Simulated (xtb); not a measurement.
xtb input (GFN1-xTB):

```bash
xtb mol.xyz --gfn 1 --opt tight --chrg 0 --uhf 0
```
mol.xyz:
```
3

Cd     0.00000000     0.00000000     0.00000000
F     -0.00000000    -0.00000000    -1.93349430
F      0.00000000     0.00000000     1.93349430
```

Output:

```
           -------------------------------------------------
          |                Calculation Setup                |
           -------------------------------------------------

           -------------------------------------------------
          |                 G F N 1 - x T B                 |
           -------------------------------------------------

        Reference                      10.1021/acs.jctc.7b00118
      * Hamiltonian:
        H0-scaling (s, p, d)           1.850000    2.250000    2.000000
        zeta-weighting                 0.000000
      * Dispersion:
        s8                             2.400000
        a1                             0.630000
        a2                             5.000000
        s9                             0.000000
      * Repulsion:
        kExp                           1.500000
        rExp                           1.000000
      * Coulomb:
        alpha                          2.000000
        third order                    atomic
        anisotropic                    false
      * Halogen bond correction:
        rad-scale                      1.300000
        damping                        0.440000

          ...................................................
          :                      SETUP                      :
          :.................................................:
          :  # basis functions                  12          :
          :  # atomic orbitals                  12          :
          :  # shells                            6          :
          :  # electrons                        16          :
          :  # halogen bonds                     0          :
          :  max. iterations                   250          :
          :  Hamiltonian                  GFN1-xTB          :
          :  restarted?                      false          :
          :  GBSA solvation                  false          :
          :  PC potential                    false          :
          :  electronic temp.          300.0000000     K    :
          :  accuracy                    1.0000000          :
          :  -> integral cutoff          0.2500000E+02      :
          :  -> integral neglect         0.1000000E-07      :
          :  -> SCF convergence          0.1000000E-05 Eh   :
          :  -> wf. convergence          0.2000000E-04 e    :
          :  Broyden damping             0.4000000          :
          :  net charge                          0          :
          :  unpaired electrons                  0          :
          ...................................................

 iter      E             dE          RMSdq      gap      omega  full diag
   1    -11.0984367 -0.110984E+02  0.480E+00    3.54       0.0  T
   2    -11.1023618 -0.392512E-02  0.222E+00    3.12       1.0  T
   3    -11.1015389  0.822940E-03  0.139E+00    3.42       1.0  T
   4    -11.1033568 -0.181792E-02  0.620E-03    3.24       9.3  T
   5    -11.1033569 -0.121253E-06  0.155E-03    3.24      37.4  T
   6    -11.1033569 -0.244551E-09  0.149E-04    3.24     388.7  T
   7    -11.1033569 -0.864198E-10  0.425E-07    3.24  100000.0  T
[...]
        11                         -0.1632257              -4.4416
        12                          0.0413900               1.1263
      -------------------------------------------------------------
                  HL-Gap            0.1357255 Eh            3.6933 eV
             Fermi-level           -0.3984784 Eh          -10.8432 eV

 SCC (total)                   0 d,  0 h,  0 min,  0.001 sec
 SCC setup                      ...        0 min,  0.000 sec (  4.046%)
 Dispersion                     ...        0 min,  0.000 sec (  1.139%)
 classical contributions        ...        0 min,  0.000 sec (  0.423%)
 integral evaluation            ...        0 min,  0.000 sec ( 35.751%)
 iterations                     ...        0 min,  0.000 sec ( 17.923%)
 molecular gradient             ...        0 min,  0.000 sec ( 35.456%)
 printout                       ...        0 min,  0.000 sec (  4.367%)

         :::::::::::::::::::::::::::::::::::::::::::::::::::::
         ::                     SUMMARY                     ::
         :::::::::::::::::::::::::::::::::::::::::::::::::::::
         :: total energy             -11.103393245927 Eh    ::
         :: gradient norm              0.000003872190 Eh/a0 ::
         :: HOMO-LUMO gap              3.693279663488 eV    ::
         ::.................................................::
         :: SCC energy               -11.108796869716 Eh    ::
         :: -> electrostatic           0.073934063521 Eh    ::
         :: repulsion energy           0.005765652502 Eh    ::
         :: dispersion energy         -0.000362028713 Eh    ::
         :: halogen bond corr.         0.000000000000 Eh    ::
         :: add. restraining           0.000000000000 Eh    ::
         :: total charge              -0.000000000000 e     ::
         :::::::::::::::::::::::::::::::::::::::::::::::::::::

           -------------------------------------------------
          |                Property Printout                |
           -------------------------------------------------

    * Orbital Energies and Occupations

         #    Occupation            Energy/Eh            Energy/eV
      -------------------------------------------------------------
         1        2.0000           -0.7582979             -20.6343
         2        2.0000           -0.7539078             -20.5149
         3        2.0000           -0.5152177             -14.0198
         4        2.0000           -0.4731388             -12.8748
         5        2.0000           -0.4731388             -12.8748
         6        2.0000           -0.4664881             -12.6938
         7        2.0000           -0.4664881             -12.6938
         8        2.0000           -0.4663412             -12.6898 (HOMO)
         9                         -0.3306157              -8.9965 (LUMO)
        10                         -0.1632257              -4.4416
        11                         -0.1632257              -4.4416
        12                          0.0413900               1.1263
      -------------------------------------------------------------
                  HL-Gap            0.1357255 Eh            3.6933 eV
             Fermi-level           -0.3984784 Eh          -10.8432 eV

  Mulliken/CM5 charges         n(s)   n(p)   n(d)
     1Cd    0.77159  0.95695   0.862  0.366  0.000
     2F    -0.38580 -0.47848   1.851  5.534  0.000
     3F    -0.38580 -0.47848   1.851  5.534  0.000

Wiberg/Mayer (AO) data.
largest (>0.10) Wiberg bond orders for each atom

 ---------------------------------------------------------------------------
     #   Z sym  total        # sym  WBO       # sym  WBO       # sym  WBO
 ---------------------------------------------------------------------------
     1  48 Cd   1.663 --     3 F    0.832     2 F    0.832
     2   9 F    1.018 --     1 Cd   0.832     3 F    0.187
     3   9 F    1.018 --     1 Cd   0.832     2 F    0.187
 ---------------------------------------------------------------------------

Topologies differ in total number of bonds
Writing topology from bond orders to xtbtopo.mol

 dipole moment from electron density (au)
     X       Y       Z
  -0.0000   0.0000   0.0000  total (Debye):    0.000

           -------------------------------------------------
          |                Geometry Summary                 |
           -------------------------------------------------

      molecular mass/u    :      150.4083641
   center of mass at/Å    :       -0.0000000       0.0000000       0.0000000
  moments of inertia/u·Å² :        0.3922295E-27   0.1291084E+03   0.1291084E+03
rotational constants/cm⁻¹ :        0.4297900E+29   0.1305696E+00   0.1305696E+00

 * 2 selected distances

     #   Z          #   Z                                           value/Å
     1  48 Cd       2   9 F                                       1.8433324 (max)
     1  48 Cd       3   9 F                                       1.8433324 (min)

 * 1 distinct bonds (by element types)

   Z      Z             #   av. dist./Å        max./Å        min./Å
Note: The following floating-point exceptions are signalling: IEEE_UNDERFLOW_FLAG IEEE_DENORMAL
normal termination of xtb
   9 F   48 Cd          2     1.8433324     1.8433324     1.8433324

optimized geometry written to: xtbopt.xyz

           -------------------------------------------------
          | TOTAL ENERGY              -11.103393245927 Eh   |
          | GRADIENT NORM               0.000003872190 Eh/α |
          | HOMO-LUMO GAP               3.693279663488 eV   |
           -------------------------------------------------

------------------------------------------------------------------------
------------------------------------------------------------------------
 total:
 SCF:
 ANC optimizer:
```
